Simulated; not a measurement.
Species: LiCl, net charge 0, singlet state. 
Geometry from a B3LYP-D3(BJ)/def2-TZVP optimisation:
```
Li
Cl 1 2.0169
```

Quantity: atomisation energy (electronic, to ground-state atoms), in kcal/mol. Correlated levels leave the core frozen unless marked. UHF or UKS for open shells. Spin-orbit coupling is left out. No relativistic terms. The coupled-cluster limit lacks core correlation, which all-electron functionals hold. CBS marks a two-point X^-3 extrapolation of the correlation energy; Hartree-Fock from the larger set.

| level | program | atomisation energy (kcal/mol) |
|---|---|---|
| BLYP-D4/def2-TZVPD | unnamed code + dftd4 | 108.6 |
| BHLYP/def2-TZVPD | unnamed code | ___ |
| CCSD/def2-QZVPPD | unnamed code | 109.2 |
| CCSD(T)/CBS(def2-TZVPPD,def2-QZVPPD) | unnamed code | ___ |

Q: Complete the blanks.

A: 
- BHLYP/def2-TZVPD, atomisation energy (kcal/mol): 106.8
- CCSD(T)/CBS(def2-TZVPPD,def2-QZVPPD), atomisation energy (kcal/mol): 113.5
